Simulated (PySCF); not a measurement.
Mapped SMILES: `[CH3:1][BH:2][CH2:3][B:4]([F:5])[F:6]`. Each H is labelled by its parent atom.

Geometry: PBE0-D3(BJ)/def2-SVP; GIAO absolute shieldings from PySCF 2.14.0 with density-fitted response routines, gas phase, non-relativistic, averaged over equivalent atoms.

At PBE0/cc-pVDZ (114 basis functions, 9.1 s wall time on 1 thread of an Arm Neoverse V1, shared host):
| atoms | σ (ppm) |
| --- | --- |
| C3 | 167.9 |
| C1 | 179.7 |
| B2 | 31.7 |
| B4 | 88.9 |
| F5/F6 | 247.5 |
| H(B2) | 23.63 |
| H(C3) | 29.34 |
| H(C1) | 30.19 |

Question: What do these become at PBE0/IGLO-III?

Answer: 
```csv
atoms,σ at PBE0/IGLO-III,change
C3,153.5,-14.4
C1,166.6,-13.1
B2,10.6,-21.1
B4,72.8,-16.1
F5/F6,239.7,-7.8
H(B2),23.72,+0.09
H(C3),29.14,-0.20
H(C1),30.24,+0.05
```

The largest change is at B2 (boron bonded to 2 C, H). Cost: 270 basis functions, 32 s wall time on 1 thread of an Arm Neoverse V1, shared host.

A carbon bonded to boron is broadened by the quadrupolar boron nucleus and is often missing from a measured spectrum.
